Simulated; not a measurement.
Reactions of BF2H3Si (`FB(F)[SiH3]`).

Computed with an electronic-structure code on PBE0-D4/def2-TZVP structures; ΔE is electronic, products minus reactants. CCSD(T)/CBS adds triple-zeta CCSD(T) − MP2 to the extrapolated MP2 energy (def2 sets, frozen cores). This one scheme is used for every species. Functionals use def2-TZVPP. For Br outer-core shells are correlated without core-valence functions, which leaves a few kJ/mol of doubt a bond. Scalar relativity is left out up to krypton. Each species was taken in one conformer, which may not be the lowest.

```tsv
reaction	PBE-D4 (kJ/mol)	MP2/CBS(def2) (kJ/mol)	r2SCAN-D4 (kJ/mol)
`FB(F)[SiH3]` + `O[SiH2]S` → `O[SiH2]S[SiH3]` + `FBF`	-77	-100	-84
`FB(F)[SiH3]` + `[AlH2][NH][SiH3]` → `[AlH2][N]([SiH3])[SiH3]` + `FBF`	-61	-90	-71
`FB(F)[SiH3]` → `FBF` + `[SiH2]`	224	222	235
`FB(F)[SiH3]` + H₂S → `FB(F)S` + SiH₄	-80	-89	-88
`FB(F)[SiH3]` + CH₃NH₂ → `CNB(F)[SiH3]` + H–F	11	9	19
`FB(F)[SiH3]` + `C=O` → `O=CB(F)[SiH3]` + H–F	166	166	176
`FB(F)[SiH3]` + `C=N` → `C=NB(F)[SiH3]` + H–F	48	56	58
`FB(F)[SiH3]` + H₂O → `OB(F)[SiH3]` + H–F	9	9	12
`FB(F)[SiH3]` + `[SiH3]P` → `[SiH3]P[SiH3]` + `FBF`	-49	-65	-52
`FB(F)[SiH3]` + HBr → `FB([SiH3])Br` + H–F	66	58	73
```

Question: Give the CCSD(T)/CBS values in the same order. (An estimate is asked.)

Answer: Computed: -88, -79, 210, -82, 13, 165, 63, 11, -55, 66 kJ/mol.

Largest T1 diagnostic: 0.015, for `O=CB(F)[SiH3]`.

Wall-clock times of runs on species here (2 to 12 atoms): PBE-D4/def2-TZVPP single point (23 runs), 0.2 to 4.8 s each; PBE0-D4/def2-TZVP vibrational analysis (20 runs), 0.8 s to 3.7 min each. They ran on 2 to 4 threads of various AMD EPYC, Arm Neoverse and Intel Xeon processors (where recorded). Some hosts were shared with other jobs. The program was a development build.
